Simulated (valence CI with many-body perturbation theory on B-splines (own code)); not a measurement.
**Pa42+: what each term of the Hamiltonian does**

Computed by valence CI with perturbative core correlation (CI+MBPT): three valence electrons over a frozen Dirac-Fock core [Kr] 4d10, a basis of 8 s, 8 p, 9 d, 9 f, 6 g, 3 h, 2 i functions for each j, with the one-electron correlation potential Σ1 (screened to all orders), the two-electron term Σ2, the three-electron term Σ3, Breit, model QED; selected single and double excitations, second order for the rest, scaled by the run's own slope (own B-spline code, finite nucleus).

No measured spectrum was set against this ion. As an estimate, large intervals hold to a few tenths of a per cent, small ones and those within an open d or f shell to about a per cent. Core correlation moves these levels by up to 6900 cm⁻¹, and in measured spectra 5 to 20 % of such shifts remained as error; rates that hang on mixing are uncertain with them. Only levels of the ground parity were solved; by the run's estimate the other parity begins above the list, which can be wrong where configurations are misplaced.

Each rung adds one term. CI alone is the Dirac-Coulomb CI over the frozen core; QED comes last and gives the full result, which names the levels. Energies are above (4f5/2^3) J=9/2 on the same rung, in eV.

Levels are named by their leading jj configuration (3d3/2^4 stands for four electrons in 3d with j = 3/2), which in mixed levels can hold well under half, so a name can repeat and another be missing. Letters in brackets count levels of one name in rising energy.

| Level | CI alone | + Σ1 | + Σ2 | + Σ3 | + Breit | Full |
| --- | --- | --- | --- | --- | --- | --- |
| (4f5/2^3) J=3/2 | 7.132 | 7.145 | 6.618 | 6.687 | 6.933 | 6.934 |
| (4f5/2^3) J=5/2 | 11.470 | 11.498 | 10.924 | 10.957 | 11.193 | 11.198 |
| (4f5/2^2 4f7/2) J=11/2 [a] | 11.947 | 12.075 | 12.269 | 12.285 | 11.782 | 11.831 |
| (4f5/2^2 4f7/2) J=9/2 [a] | 15.933 | 16.064 | 16.092 | 16.062 | 15.645 | 15.692 |
| (4f5/2^2 4f7/2) J=13/2 | 18.032 | 18.185 | 18.259 | 18.276 | 17.497 | 17.553 |
| (4f5/2^2 4f7/2) J=5/2 [a] | 18.421 | 18.559 | 18.293 | 18.313 | 18.084 | 18.134 |
| (4f5/2^2 4f7/2) J=3/2 [a] | 18.480 | 18.620 | 18.367 | 18.505 | 18.319 | 18.368 |
| (4f5/2^2 4f7/2) J=7/2 [a] | 18.853 | 18.993 | 18.877 | 18.843 | 18.477 | 18.527 |
| (4f5/2^2 4f7/2) J=15/2 | 21.821 | 21.980 | 21.866 | 21.882 | 20.938 | 20.993 |
| (4f5/2^2 4f7/2) J=7/2 [b] | 21.802 | 21.953 | 21.562 | 21.590 | 21.349 | 21.401 |
| (4f5/2^2 4f7/2) J=1/2 | 24.254 | 24.402 | 23.804 | 23.950 | 23.749 | 23.799 |
| (4f5/2^2 4f7/2) J=3/2 [b] | 24.477 | 24.626 | 23.975 | 24.075 | 23.896 | 23.946 |
| (4f5/2^2 4f7/2) J=5/2 [b] | 24.499 | 24.643 | 23.995 | 24.080 | 23.956 | 24.003 |
| (4f5/2^2 4f7/2) J=11/2 [b] | 24.750 | 24.907 | 24.447 | 24.550 | 23.952 | 24.005 |
| (4f5/2^2 4f7/2) J=9/2 [b] | 26.390 | 26.572 | 26.083 | 26.111 | 25.574 | 25.635 |
| (4f5/2 4f7/2^2) J=13/2 [a] | 27.577 | 27.826 | 28.045 | 28.056 | 27.075 | 27.168 |
| (4f5/2 4f7/2^2) J=9/2 [a] | 30.899 | 31.160 | 31.192 | 31.163 | 30.339 | 30.435 |
| (4f5/2 4f7/2^2) J=15/2 | 31.915 | 32.186 | 32.227 | 32.260 | 31.012 | 31.111 |
| (4f5/2 4f7/2^2) J=7/2 [a] | 31.582 | 31.849 | 31.872 | 31.845 | 31.124 | 31.222 |
| (4f5/2 4f7/2^2) J=11/2 [a] | 32.153 | 32.416 | 32.517 | 32.453 | 31.513 | 31.609 |
| (4f5/2 4f7/2^2) J=3/2 [a] | 32.802 | 33.070 | 32.979 | 33.108 | 32.501 | 32.598 |
| (4f5/2 4f7/2^2) J=5/2 [a] | 34.938 | 35.214 | 35.111 | 35.170 | 34.463 | 34.562 |
| (4f5/2^2 4f7/2) J=7/2 [c] | 35.858 | 36.080 | 35.308 | 35.358 | 34.940 | 35.014 |
| (4f5/2 4f7/2^2) J=9/2 [b] | 36.019 | 36.285 | 35.865 | 35.907 | 35.180 | 35.275 |
| (4f5/2 4f7/2^2) J=11/2 [b] | 37.064 | 37.351 | 37.139 | 37.187 | 36.160 | 36.262 |
| (4f5/2 4f7/2^2) J=1/2 | 36.850 | 37.127 | 36.769 | 36.947 | 36.323 | 36.422 |
| (4f5/2 4f7/2^2) J=13/2 [b] | 38.177 | 38.456 | 38.226 | 38.360 | 37.209 | 37.308 |
| (4f5/2 4f7/2^2) J=17/2 | 39.497 | 39.780 | 39.460 | 39.506 | 38.058 | 38.158 |
| (4f5/2 4f7/2^2) J=3/2 [b] | 39.062 | 39.347 | 38.776 | 38.882 | 38.252 | 38.353 |
| (4f5/2 4f7/2^2) J=5/2 [b] | 40.511 | 40.794 | 40.306 | 40.316 | 39.758 | 39.856 |
| (4f5/2 4f7/2^2) J=9/2 [c] | 44.016 | 44.356 | 44.115 | 44.188 | 43.188 | 43.305 |

Problem. How does the ionisation energy move along the ladder, and which term matters most?

Solution. CI alone 1971.2, + Σ1 1975.1, + Σ2 1982.4, + Σ3 1982.4, + Breit 1981.8, + QED 1982.0 eV. The largest step is Σ2, 7.2 eV. NIST lists 1980 ± 100 eV (theoretical).

Run time: the calculation behind this took 97 s of wall time on one thread of Intel Xeon at 2.3 GHz. The host was shared with other jobs.
